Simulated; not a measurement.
Start from `[NH2][GaH][CH2][SiH3]` and change one element to get `[NH2][AlH][CH2][SiH3]`.

PBE0-D4/def2-TZVP geometries, multiplicity 1. Each molecule was computed in one conformer, which needn't be the lowest.

Scalar relativity is left out up to krypton.

```tsv
property	`[NH2][GaH][CH2][SiH3]`
HOMO energy (ωB97M-V/def2-TZVPP) / eV	-9.69
LUMO energy (PBE/def2-TZVPP) / eV	-1.31
ideal-gas entropy at 298 K and 1 bar (rigid rotor, harmonic PBE0-D4/def2-TZVP) / J/(mol·K)	374
size of the dipole moment (ωB97M-V/def2-TZVPP) / D	0.88
size of the dipole moment (B3LYP/def2-TZVPP) / D	0.88
HOMO energy (PBE0/def2-TZVPP) / eV	-7.31
```

Q: Give the same properties after the change, and the shifts. (An estimate is asked.)

A: the program gave:
```csv
property,`[NH2][AlH][CH2][SiH3]`,shift
HOMO energy (ωB97M-V/def2-TZVPP) / eV,-9.89,-0.20
LUMO energy (PBE/def2-TZVPP) / eV,-1.16,0.15
"ideal-gas entropy at 298 K and 1 bar (rigid rotor, harmonic PBE0-D4/def2-TZVP) / J/(mol·K)",362,-12
size of the dipole moment (ωB97M-V/def2-TZVPP) / D,0.94,0.06
size of the dipole moment (B3LYP/def2-TZVPP) / D,0.95,0.07
HOMO energy (PBE0/def2-TZVPP) / eV,-7.49,-0.18
```

With PBE0 the HOMO falls by 0.18 eV and the LUMO rises by 0.12 eV, so the gap widens by about 0.30 eV. PBE moves the HOMO by -0.15 eV and ωB97M-V by -0.20 eV. Dipoles are sizes alone; their direction can turn. Modes under 60 cm⁻¹, often nearly free rotors, make the harmonic entropy too high.

Positive LUMOs are unbound, so they and the gaps depend on the basis.

B3LYP here is the variant with VWN-RPA as its local correlation; programs differ in this.

Wall times of runs on species here (12 atoms): PBE0-D4/def2-TZVPP single point (2 runs), 3.6 to 6 s each; B97M-V/def2-TZVPP single point (2 runs), 6 to 13 s each; wB97M-V/def2-TZVPP single point (2 runs), 10 to 15 s each; PBE0-D4/def2-TZVP relaxation (2 runs), 77 s to 1.9 min each; PBE0-D4/def2-TZVP vibrational analysis (2 runs), 2.4 to 2.9 min each. They ran on 4 threads of Arm Neoverse V1 or virtual AMD Turin. The hosts were shared, so the times are rough. The program was a development build.
